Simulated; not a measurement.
All-electron atom: Pa4+ in [Rn] 5f1 (the NIST ground configuration). All-electron calculation, scalar-relativistic Kohn-Sham, BLYP, spin-polarised, spherical densities, finite nucleus; open shells are filled with parallel spins first (spin-orbit coupling, left out, can overturn this in heavy ions); Fermi nuclear charge, rms radius 5.6995 fm. Program: a radial shooting solver on a logarithmic mesh with Libxc functionals.

Local quantities along the radius. ELF = 1/(1 + alpha^2) is the electron localisation function; alpha = (tau - tau_W)/tau_unif compares the Pauli kinetic energy density with that of the uniform gas (summed over spins); s = |grad rho|/(2 (3 pi^2)^(1/3) rho^(4/3)) is the reduced gradient; 4 pi r^2 rho is in e/bohr. tau is taken from the large components.

r (bohr),ELF,alpha,s,4 pi r^2 rho
0.001539,0.999,0.02641,0.7754,35.98
0.001777,0.999,0.02899,0.7381,42.72
0.002069,0.999,0.03242,0.7061,50.81
0.00239,0.999,0.03656,0.6822,59.39
0.00276,0.998,0.04188,0.6642,68.78
0.003187,0.998,0.04883,0.6521,78.81
0.00371,0.997,0.05867,0.6454,89.80
0.004285,0.995,0.07142,0.6449,100.2
0.004949,0.992,0.08912,0.6499,110.0
0.005761,0.987,0.1160,0.6612,119.0
0.006653,0.977,0.1533,0.6772,125.6
0.007684,0.958,0.2090,0.6972,129.7
0.008874,0.921,0.2930,0.7191,131.0
0.01033,0.845,0.4290,0.7387,129.2
0.01193,0.722,0.6204,0.7446,125.2
0.01378,0.564,0.8788,0.7242,120.2
0.01604,0.417,1.182,0.6581,116.1
0.01853,0.344,1.382,0.5511,115.5
0.02139,0.346,1.376,0.4269,120.2
0.02471,0.420,1.175,0.3285,130.8
0.02876,0.551,0.9026,0.2828,146.9
0.03322,0.668,0.7049,0.2918,163.1
0.03836,0.734,0.6017,0.3348,175.0
0.04466,0.736,0.5995,0.3977,177.9
0.05158,0.662,0.7138,0.4537,170.1
0.05957,0.519,0.9621,0.4744,156.1
0.06879,0.384,1.266,0.4206,143.8
0.08009,0.358,1.341,0.2954,141.7
0.09249,0.461,1.081,0.2107,151.8
0.1068,0.615,0.7920,0.2178,165.9
0.1244,0.704,0.6491,0.2974,170.5
0.1436,0.671,0.6996,0.3977,156.6
0.1659,0.505,0.9895,0.4644,130.4
0.1915,0.326,1.438,0.3981,108.5
0.223,0.340,1.393,0.2123,104.4
0.2575,0.533,0.9367,0.1532,115.0
0.2974,0.688,0.6733,0.2267,122.4
0.3462,0.710,0.6396,0.3596,111.6
0.3999,0.602,0.8126,0.4911,86.34
0.4618,0.406,1.210,0.5530,60.58
0.5333,0.315,1.476,0.4536,45.08
0.6209,0.447,1.113,0.3277,39.24
0.717,0.622,0.7802,0.3565,36.08
0.8281,0.641,0.7483,0.4683,30.29
0.964,0.514,0.9732,0.5814,22.27
1.113,0.382,1.271,0.6043,15.96
1.286,0.384,1.266,0.5487,12.10
1.485,0.526,0.9493,0.5457,9.714
1.729,0.677,0.6900,0.6801,7.365
1.996,0.713,0.6345,0.9406,4.942
2.306,0.634,0.7594,1.369,2.759
2.684,0.417,1.181,2.141,1.186
3.1,0.168,2.226,3.470,0.4195
3.58,0.036,5.191,6.083,0.1144
4.135,0.004,15.49,11.78,0.02299
4.813,0.000,66.85,26.39,0.002905
5.559,0.000,360.6,63.19,0.0002814

On this mesh the ELF has minima near r = 0.019, 0.080, 0.19, 0.53, 1.1 bohr, which separate the shells, and maxima near 0.045 (0.74), 0.12 (0.70), 0.35 (0.71), 0.83 (0.64), 2.0 (0.71).

Self-consistent cycle (total energy in hartree, residual of the potential): 1: -27157.72671, 3e+01; 2: -27183.29818, 1e+01; 3: -27189.65183, 1e+00; 4: -27189.31217, 7e-01; 5: -27189.35456, 1e-01; 6: -27189.36423, 2e-02; 7: -27189.36451, 7e-03; 8: -27189.36447, 7e-04; 9: -27189.36448, 2e-06; 10: -27189.36448, 1e-06; 11: -27189.36448, 4e-06; 12: -27189.36448, 2e-07; 13: -27189.36448, 4e-08; 14: -27189.36448, 2e-08.

The calculation behind this took 0.41 s of wall time on one thread (processor not recorded).
